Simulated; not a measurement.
Values are calculated unless marked as measured or tabulated.
Nb XXXVII, 5 electrons, occupied as [He] 2p3 (not the ground configuration).

Level of theory: scalar-relativistic Kohn-Sham, PBE, spin-polarised, spherical densities, finite nucleus; open shells are filled with parallel spins first (spin-orbit coupling, left out, can overturn this in heavy ions); Fermi nuclear charge, rms radius 4.324 fm (a radial shooting solver on a logarithmic mesh with Libxc functionals).

Energy parts (eV):
| part | energy |
|---|---|
| total | -61390.785 |
| kinetic | 63830.176 |
| electron-nucleus | -127954.285 |
| Hartree | 3867.028 |
| exchange-correlation | -1133.705 |

Orbitals (lengths in bohr, moments of r in powers of bohr):
| orbital | occ. | eigenvalue (eV) | <r^4> | <1/r> |
|---|---|---|---|---|
| 1s up | 1 | -21671.83 | 7.815e-06 | 42.51 |
| 1s down | 1 | -21640.76 | 7.758e-06 | 42.56 |
| 2p up | 3 | -4844.814 | 0.0007348 | 9.875 |

The highest occupied level is 2p up at -4844.8 eV. The density falls to 0.001 e/bohr^3 at r = 0.50 bohr. Summed over all electrons, <r^2> = 0.06248 bohr^2, which gives a Langevin (diamagnetic) susceptibility term of -0.0495 x 10^-6 cm^3/mol. Spin moment in Bohr magnetons: 3.

Time and hardware: the run behind this needed 0.08 s on one thread (processor not recorded).
